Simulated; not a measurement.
Results at the PBE0-D4/def2-TZVP geometry: HOMO energy (ωB97M-V/def2-TZVPP) -9.13 eV; LUMO energy (B3LYP/def2-TZVPP) -0.85 eV; LUMO energy (ωB97M-V/def2-TZVPP) 1.40 eV.

Each molecule was computed in one conformer, which needn't be the lowest.

Question: Which molecule gave them?
A. `C1=C[SiH2]C=N1`
B. `NB1OCO1`
C. `C=C(Cl)S[SiH3]`
D. `O[SiH2]C(F)[TeH]`

Answer: C. The others give `C1=C[SiH2]C=N1`: -9.59, -2.22, 0.12; `NB1OCO1`: -10.09, 0.55, 2.18; `O[SiH2]C(F)[TeH]`: -8.96, -1.35, 0.71.

B3LYP here is the variant with VWN-RPA as its local correlation; programs differ in this.

Wall times of runs on species here: PBE0-D4/def2-TZVP vibrational analysis (2 runs), 1.8 to 4.4 min each. They ran on 2 threads of Arm Neoverse V1 or Arm Neoverse V2. Shared hosts; development build.
